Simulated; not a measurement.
Reaction (cleavage of the P–P bond): `P[PH][GaH2]` + `[NH2][ZnH]` → `P[NH][ZnH]` + `[PH2][GaH2]`

Calculated with an electronic-structure code (gas phase, PBE0-D4/def2-TZVP geometries, no zero-point term in ΔE). CCSD(T)/CBS is the MP2 limit (def2-TZVPP, def2-QZVPP) plus CCSD(T) − MP2 in def2-TZVPP, frozen cores. Functionals use def2-TZVPP. B3LYP here is the variant with VWN-RPA as its local correlation; programs differ in this. HSE06 is defined as in plane-wave codes. For Ga outer-core shells are correlated without core-valence functions, which leaves a few kJ/mol of doubt a bond. Scalar relativity is left out up to krypton. One conformer a species, not always the lowest.

```json
{"level": "LDA (SPW92)", "ΔE (kJ/mol)": "34.8", "difference from CCSD(T)/CBS": "14.2"}
{"level": "revPBE-D4", "ΔE (kJ/mol)": "27.5", "difference from CCSD(T)/CBS": "6.9"}
{"level": "BLYP-D4", "ΔE (kJ/mol)": "13.2", "difference from CCSD(T)/CBS": "-7.4"}
{"level": "r2SCAN-D4", "ΔE (kJ/mol)": "25.2", "difference from CCSD(T)/CBS": "4.6"}
{"level": "PBE0-D4", "ΔE (kJ/mol)": "24.4", "difference from CCSD(T)/CBS": "3.8"}
{"level": "r2SCANh-D4", "ΔE (kJ/mol)": "23.5", "difference from CCSD(T)/CBS": "2.9"}
{"level": "r2SCAN0-D4", "ΔE (kJ/mol)": "21.0", "difference from CCSD(T)/CBS": "0.4"}
{"level": "HSE06-D4", "ΔE (kJ/mol)": "24.3", "difference from CCSD(T)/CBS": "3.7"}
{"level": "BHLYP-D4", "ΔE (kJ/mol)": "3.0", "difference from CCSD(T)/CBS": "-17.6"}
{"level": "CAM-B3LYP-D4", "ΔE (kJ/mol)": "3.3", "difference from CCSD(T)/CBS": "-17.3"}
{"level": "ωB97X-V", "ΔE (kJ/mol)": "9.5", "difference from CCSD(T)/CBS": "-11.1"}
{"level": "ωB97M-V", "ΔE (kJ/mol)": "11.2", "difference from CCSD(T)/CBS": "-9.4"}
{"level": "B2PLYP", "ΔE (kJ/mol)": "8.8", "difference from CCSD(T)/CBS": "-11.8"}
{"level": "PBE-QIDH", "ΔE (kJ/mol)": "19.4", "difference from CCSD(T)/CBS": "-1.2"}
{"level": "PBE", "ΔE (kJ/mol)": "26.8", "difference from CCSD(T)/CBS": "6.2"}
{"level": "revPBE", "ΔE (kJ/mol)": "22.7", "difference from CCSD(T)/CBS": "2.1"}
{"level": "BLYP", "ΔE (kJ/mol)": "6.3", "difference from CCSD(T)/CBS": "-14.3"}
{"level": "r2SCAN", "ΔE (kJ/mol)": "24.5", "difference from CCSD(T)/CBS": "3.9"}
{"level": "PBE0", "ΔE (kJ/mol)": "21.3", "difference from CCSD(T)/CBS": "0.7"}
{"level": "B3LYP", "ΔE (kJ/mol)": "4.0", "difference from CCSD(T)/CBS": "-16.6"}
{"level": "r2SCANh", "ΔE (kJ/mol)": "22.8", "difference from CCSD(T)/CBS": "2.2"}
{"level": "r2SCAN0", "ΔE (kJ/mol)": "20.1", "difference from CCSD(T)/CBS": "-0.5"}
{"level": "HSE06", "ΔE (kJ/mol)": "21.3", "difference from CCSD(T)/CBS": "0.7"}
{"level": "CAM-B3LYP", "ΔE (kJ/mol)": "0.0", "difference from CCSD(T)/CBS": "-20.6"}
{"level": "LC-ωPBE", "ΔE (kJ/mol)": "13.5", "difference from CCSD(T)/CBS": "-7.1"}
{"level": "HF/def2-SVP", "ΔE (kJ/mol)": "-31.5", "difference from CCSD(T)/CBS": "-52.1"}
{"level": "MP2/def2-SVP", "ΔE (kJ/mol)": "0.2", "difference from CCSD(T)/CBS": "-20.4"}
{"level": "CCSD/def2-SVP", "ΔE (kJ/mol)": "-8.8", "difference from CCSD(T)/CBS": "-29.4"}
{"level": "CCSD(T)/def2-SVP", "ΔE (kJ/mol)": "-4.1", "difference from CCSD(T)/CBS": "-24.7"}
{"level": "HF/def2-TZVPP", "ΔE (kJ/mol)": "-24.1", "difference from CCSD(T)/CBS": "-44.7"}
{"level": "MP2/def2-TZVPP", "ΔE (kJ/mol)": "20.0", "difference from CCSD(T)/CBS": "-0.6"}
{"level": "SCS-MP2/def2-TZVPP", "ΔE (kJ/mol)": "9.1", "difference from CCSD(T)/CBS": "-11.5"}
{"level": "CCSD/def2-TZVPP", "ΔE (kJ/mol)": "6.6", "difference from CCSD(T)/CBS": "-14.0"}
{"level": "CCSD(T)/def2-TZVPP", "ΔE (kJ/mol)": "13.8", "difference from CCSD(T)/CBS": "-6.8"}
{"level": "HF/def2-QZVPP", "ΔE (kJ/mol)": "-25.5", "difference from CCSD(T)/CBS": "-46.1"}
{"level": "MP2/def2-QZVPP", "ΔE (kJ/mol)": "23.4", "difference from CCSD(T)/CBS": "2.8"}
{"level": "SCS-MP2/def2-QZVPP", "ΔE (kJ/mol)": "12.2", "difference from CCSD(T)/CBS": "-8.4"}
{"level": "HF/CBS(def2)", "ΔE (kJ/mol)": "-25.6", "difference from CCSD(T)/CBS": "-46.2"}
{"level": "MP2/CBS(def2)", "ΔE (kJ/mol)": "26.8", "difference from CCSD(T)/CBS": "6.2"}
{"level": "CCSD/CBS(def2)", "ΔE (kJ/mol)": "13.4", "difference from CCSD(T)/CBS": "-7.2"}
{"level": "CCSD(T)/CBS", "ΔE (kJ/mol)": "20.6", "difference from CCSD(T)/CBS": "0"}
```

Largest T1 diagnostic among the species: 0.016.

From r2SCAN to r2SCAN0 (25 % exact exchange), in def2-TZVPP and without D4, ΔE moves by −4.4 kJ/mol. In def2-TZVPP, CCSD(T) changes the Hartree–Fock value by +37.9 kJ/mol (the triples alone add +7.2 kJ/mol) and MP2 by +44.1 kJ/mol. The D4 term adds +5.9 kJ/mol with B3LYP and +3.1 kJ/mol with PBE0; it sums over pairs of atoms, weighted by their polarisabilities, and B3LYP, whose exchange is more repulsive, gets the larger term.

Wall times of runs on species here (5 to 8 atoms): revPBE-D4/def2-TZVPP single point (4 runs), 0.9 to 2.5 s each; LC-wPBE/def2-TZVPP single point (4 runs), 2 to 3 s each; CAM-B3LYP-D4/def2-TZVPP single point (4 runs), 1.5 to 4 s each; r2SCAN0-D4/def2-TZVPP single point (4 runs), 2.2 to 6 s each; wB97M-V/def2-TZVPP single point (4 runs), 4.8 to 14 s each; PBE0-D4/def2-TZVP vibrational analysis (4 runs), 24 s to 1.8 min each. They ran on 2 threads of various Arm Neoverse processors (where recorded). Some hosts were shared with other jobs. The program was a development build.
